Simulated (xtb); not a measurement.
BrSn (SMILES [Br][Sn]), doublet, geometry from GFN2-xTB (such geometries of metal compounds can be far from the true shape) (the spin is typed, not shown lowest), atoms displaced at random by about 0.06 Å a coordinate; GFN2-xTB run with xtb.

This input is right and runs as meant.

The xtb input:
```
$ xtb mol.xyz --gfn 2 --chrg 0 --uhf 1 --ohess --json

# file mol.xyz
2

Sn    -0.02436515     0.01163517    -1.07201376
Br     0.01177471     0.01260531     1.55541563
```

It converges to -6.22182 Eh.

Edit:
```diff
-$ xtb mol.xyz --gfn 2 --chrg 0 --uhf 1 --ohess --json
+$ xtb mol.xyz --gfn 3 --chrg 0 --uhf 1 --ohess --json
```

Problem. Predict the outcome of the edited job.

Solution. --gfn 3 names no method. The program accepts it and gives the same energy as the correct input, -6.22182 Eh, so here the slip does no harm.

Edit:
```diff
-$ xtb mol.xyz --gfn 2 --chrg 0 --uhf 1 --ohess --json
+$ xtb mol.xyz --gfn 2 --chrg 0 --uhf 1 --ohess --solvent --json
```

Problem. What does the program do after this edit?

Solution. An option is misspelt. The program ignores the option; the run is otherwise unchanged.

Edit:
```diff
-$ xtb mol.xyz --gfn 2 --chrg 0 --uhf 1 --ohess --json
+$ xtb mol.xyz --gfn 2 --chrg 0 --uhf 1 --ohess --iterations 3 --json
```

Problem. Predict the outcome of the edited job.

Solution. --iterations 3 is too few SCF cycles. The run doesn't converge: `-1- scf: Self consistent charge iterator did not converge`.
